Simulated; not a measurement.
Base molecule (SMILES): [Se]=[Cd]. Geometries: B3LYP-D3(BJ)/def2-TZVP minima from the program. Correlated levels leave the core frozen unless marked. Open shells are spin-unrestricted. Spin-orbit coupling is left out. Frozen are the shells of the preceding noble gas and the d and f shells that filled before the atom's block. In def2 rows, elements after Kr have scalar-relativistic effective core potentials. CBS(X,Y): correlation extrapolated as X^-3; Hartree-Fock from the larger set. Unstable Hartree-Fock reference: [Se]=[Cd], [Cd]=[Te], [S]=[Cd]. Vertical energies are electronic, to the SCF solution reached for that spin. For linear members the cation may be one component of a degenerate state.

Levels, all with the program: PBE/def2-TZVPD, and a column headed coupled cluster (CCSD(T) or an MP2 limit with a CCSD(T) correction), which has limits of its own: vertical ionisation energy to the doublet at CCSD(T)/CBS(def2-TZVPPD,def2-QZVPPD).

```csv
property of the base,coupled cluster,PBE
vertical ionisation energy to the doublet (eV),8.15,8.12
```

One change at a time; values at coupled cluster, with the shift from the base at coupled cluster and at PBE:
- Se replaced by Te, giving [Cd]=[Te]: vertical ionisation energy to the doublet 7.79 eV (-0.36; PBE -0.41).
- Se replaced by S, giving [S]=[Cd]: vertical ionisation energy to the doublet 8.39 eV (+0.24; PBE +0.26).
